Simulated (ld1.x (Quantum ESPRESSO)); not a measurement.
Pseudopotential generation for K: PAW, BLYP, fully relativistic.

The input file (ld1.x (Quantum ESPRESSO) 7.5):

```
&input
   title='K', zed=19., rel=2, dft='BLYP', iswitch=3,
   config='[Ar] 3d-2 4s1 4p0 4f-2', rel_dist='average',
   nld=7, rlderiv=4.60, eminld=-3.0, emaxld=5.0, deld=0.02
 /
 &inputp
   pseudotype=3, lpaw=.true., tm=.true., lloc=-1, rcloc=3.60,
   nlcc=.true., rcore=2.25,
   which_augfun='BESSEL', rmatch_augfun=2.40,
   file_pseudopw='K.UPF', file_wfcaegen='ae.wfc', file_wfcncgen='nc.wfc', file_beta='beta', file_chi='chi', file_wfcusgen='us.wfc'
 /
6
4S  1  0   1.00   0.00  3.60  4.25  0.0
4S  1  0   0.00   0.20  3.60  4.25  0.0
3P  2  1   6.00   0.00  2.60  2.85  0.0
4P  3  1   0.00   0.00  2.60  2.85  0.0
3D  3  2  -2.00   0.50  3.00  3.70  0.0
4F  4  3  -2.00   0.15  2.95  3.60  0.0
 &test
   configts(1)='3p6 4s1 4p0'
 /
```

Command:

```bash
ld1.x < K.in > K.out
```

The program printed (shortened: banner, matrices, multipoles, cross overlaps and the repeated all-electron block are left out):

```
[... start of the log left out ...]
       Zero norm: self consistency problem; state:  3 (l=  0, j=0.5)
       Zero norm: self consistency problem; state:  1 (l=  1, j=0.5)
       Zero norm: self consistency problem; state:  2 (l=  1, j=1.5)
       Zero norm: self consistency problem; state:  3 (l=  0, j=0.5)
       Zero norm: self consistency problem; state:  3 (l=  0, j=0.5)
       Zero norm: self consistency problem; state:  3 (l=  0, j=0.5)
       Zero norm: self consistency problem; state:  3 (l=  0, j=0.5)
       Zero norm: self consistency problem; state:  1 (l=  1, j=0.5)
       Zero norm: self consistency problem; state:  2 (l=  1, j=1.5)
       Zero norm: self consistency problem; state:  3 (l=  0, j=0.5)
       Zero norm: self consistency problem; state:  3 (l=  0, j=0.5)
       Zero norm: self consistency problem; state:  1 (l=  1, j=0.5)
       Zero norm: self consistency problem; state:  2 (l=  1, j=1.5)
       Zero norm: self consistency problem; state:  3 (l=  0, j=0.5)
       Zero norm: self consistency problem; state:  1 (l=  1, j=0.5)
       Zero norm: self consistency problem; state:  2 (l=  1, j=1.5)
       Zero norm: self consistency problem; state:  3 (l=  0, j=0.5)
       Zero norm: self consistency problem; state:  1 (l=  1, j=0.5)
       Zero norm: self consistency problem; state:  2 (l=  1, j=1.5)
       Zero norm: self consistency problem; state:  3 (l=  0, j=0.5)
       Zero norm: self consistency problem; state:  1 (l=  1, j=0.5)
       Zero norm: self consistency problem; state:  2 (l=  1, j=1.5)
       Zero norm: self consistency problem; state:  3 (l=  0, j=0.5)
       Zero norm: self consistency problem; state:  1 (l=  1, j=0.5)
       Zero norm: self consistency problem; state:  2 (l=  1, j=1.5)
       Zero norm: self consistency problem; state:  3 (l=  0, j=0.5)
       Zero norm: self consistency problem; state:  1 (l=  1, j=0.5)
       Zero norm: self consistency problem; state:  2 (l=  1, j=1.5)
       Zero norm: self consistency problem; state:  3 (l=  0, j=0.5)

 %%%%%%%%%%%%%%%%%%%%%%%%%%%%%%%%%%%%%%%%%%%%%%%%%%%%%%%%%%%%%%%%%%%%%%%%%%%%%%
     Error in routine run_pseudo (1):
     Errors in PS-KS equation
 %%%%%%%%%%%%%%%%%%%%%%%%%%%%%%%%%%%%%%%%%%%%%%%%%%%%%%%%%%%%%%%%%%%%%%%%%%%%%%

     stopping ...
```

The run stopped because the pseudo-atom solver did not find the valence states with the expected number of nodes, which is the usual sign of a ghost state.

The run took about 1.2 s on one core of a shared server CPU.
